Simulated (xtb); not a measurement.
C$_{7}$H$_{12}$O$_{2}$, singlet, at a GFN2-xTB geometry, atoms displaced at random by about 0.06 Å a coordinate; GFN2-xTB run with xtb.

Starting point, a job that works:

xtb was given this input:
```
$ xtb mol.xyz --gfn 2 --chrg 0 --uhf 0 --opt --json

# file mol.xyz
21

C      3.47968035    -0.33621391     0.17761855
C      2.25205542    -0.79164788    -0.17841301
C      1.10503330     0.00481685     0.21756138
O      1.05294656     1.01268530     0.67800229
O     -0.02233413    -0.55261465    -0.33758995
C     -1.36200337    -0.07246134    -0.14953278
C     -1.47395323     1.29759931    -0.92240759
C     -1.66628925     0.07457711     1.34016167
C     -2.31913516    -1.07012377    -0.67775606
H      4.36630727    -0.87080895    -0.12929669
H      3.58230906     0.50167146     0.55902695
H      2.08341185    -1.62033142    -0.66912763
H     -2.66095854     1.68082386    -0.75639464
H     -0.89966337     2.22759117    -0.36223806
H     -1.22769015     1.21962538    -1.83037392
H     -1.57449197    -0.89033224     1.89742338
H     -2.78028266     0.39737359     1.49096507
H     -0.94537178     0.86088863     1.82992457
H     -2.12737257    -1.32457395    -1.79178530
H     -3.37294648    -0.81405594    -0.65882009
H     -2.15922861    -2.05247405    -0.18441615
```

It converges to -29.22912 Eh.

Edit:
```diff
-$ xtb mol.xyz --gfn 2 --chrg 0 --uhf 0 --opt --json
+$ xtb mol.xyz --gfn 3 --chrg 0 --uhf 0 --opt --json
```

**Question.** What happens when this is run?

**Answer.** --gfn 3 names no method. The program accepts it and gives the same energy as the correct input, -29.22912 Eh, so here the slip does no harm.

Edit:
```diff
-$ xtb mol.xyz --gfn 2 --chrg 0 --uhf 0 --opt --json
+$ xtb mol.xyz --gfn 2 --chrg 0 --uhf 0 --opt --solvent --json
```

**Question.** What happens when this is run?

**Answer.** An option is misspelt. The program ignores the option; the run is otherwise unchanged.

Edit:
```diff
-$ xtb mol.xyz --gfn 2 --chrg 0 --uhf 0 --opt --json
+$ xtb mol.xyz --gfn 2 --chrg 0 --uhf 0 --opt --alpb dmos --json
```

**Question.** What happens when this is run?

**Answer.** The solvent name is misspelt. The program stops before any SCF cycle: `-1- solv_model_loadInternalParam: solvent: 'dmos' is not parametrized`.
